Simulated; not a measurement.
A geometry optimisation was started from the structure below. Iminoborane (intended: SMILES B=N), every atom displaced at random, sigma 0.30 A.

```xyz
4

B      0.8338     0.3490    -0.0379
N     -0.4625    -0.3285    -0.1442
H      1.2563    -0.3649     0.3177
H     -1.6276     0.3444    -0.1356
```
Charge 0, spin multiplicity 1.

Task: Describe the outcome of relaxing it with frozen-core CCSD(T)/def2-TZVP, restricted.

Result: After 8 energy evaluations the energy has fallen by 137.7 kcal/mol and the intended bonds are there. Against the start: Newly counted as bonds: N2–H4 (1.35 → 0.99 Å). The end point (C∞v): minimum.

Final geometry:
```xyz
4

B      0.5596    -0.0904     0.1059
N     -0.6459     0.1048    -0.1225
H      1.6976    -0.2736     0.3212
H     -1.6112     0.2592    -0.3046
```

Bonds are judged by distance (1.2 times the sum of covalent radii, 1.32 for bridging hydrogen, 1.5 where pieces are held stiffly; atoms across a flat four-ring of two O, N, S or halogen bridges, and doubly bridged s-block atoms, are not joined).
